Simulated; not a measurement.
Task: The mean radii <r> (bohr) of the occupied orbitals of an atom or ion are listed with their occupations. All-electron calculation, scalar-relativistic Kohn-Sham, PBE, spin-unpolarised, spherical densities, finite nucleus; Fermi nuclear charge, rms radius of each element as measured or else 0.836 A^(1/3) + 0.57 fm. Program: a radial shooting solver on a logarithmic mesh with Libxc functionals.

orbital  occ.      <r>
1s          2  0.01260
2s          2  0.05285
2p          6  0.04999
3s          2   0.1365
3p          6   0.1419
3d         10   0.1295
4s          2   0.2939
4p          6   0.3188
4d         10   0.3298
4f         14   0.3214
5s          2   0.6012
5p          6   0.6792
5d         10   0.7876
6s          2    1.316
6p          6    1.643
5f          8    1.177
7s          2    3.607
7p          1    5.345

Name the element and its charge.

Result: Z = 97, berkelium, charge 0: Bk in [Rn] 5f8 7s2 7p1. The 1s radius gives Z: for a bare nucleus <r> = (2 gamma + 1)/(2Z) with gamma = sqrt(1 - (Z/c)^2), 0.01244 bohr for Z = 97, and screening makes it slightly larger (0.01260 here). The occupations add up to 97, and the charge is Z minus that.

Timing: the run behind this took 0.21 s of wall time on one thread (processor not recorded).
